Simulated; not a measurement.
The cluster GaC6⁺, relaxed as a singlet with RKS r2SCAN-D4/def2-SVP, starting from the GFN1-xTB geometry. Force threshold 0.02 eV/Å.

The restricted singlet is unstable towards broken spin symmetry in Hartree–Fock (as tested in another run); at r2SCAN-D4/def2-SVP this wasn't settled. The structure comes from a short search, and lower isomers may exist.

Start:

```xyz
7

Ga   -1.5298   -1.8523    2.0657
C     0.9178   -0.4073    0.4819
C     0.8874    1.1030   -1.1575
C    -0.4202   -0.5388    0.5234
C    -0.4286    1.0658   -1.2164
C     1.5948    0.3727   -0.3190
C    -1.0214    0.2570   -0.3781
```

**Question.** Estimate the energy that the relaxation releases and the steps that it takes.

**Answer.** 77.3 kJ/mol, in 7 steps; 19 s on 4 threads of Arm Neoverse N1 on a shared host. No frequencies were taken in this run, so the end may be a saddle point.

**Question.** Does the start keep its bonding and symmetry?

**Answer.** By distances, no bond broke or formed. The bond that changes most is Ga1–C4, from 2.31 to 2.27 Å (atoms count from 1). Point group Cs at the start, C2v at the end, both within 0.05 Å.

**Question.** Predict the relaxed structure.

**Answer.** 
```xyz
7

Ga   -1.563   -1.912    2.069
C     0.851   -0.288    0.375
C     0.785    0.958   -1.042
C    -0.459   -0.559    0.611
C    -0.503    1.136   -1.314
C     1.738    0.373   -0.326
C    -0.849    0.291   -0.374
```
Bond lengths: 6 × C–C 1.31 to 1.36 Å; 1 × C–Ga 2.27 Å.
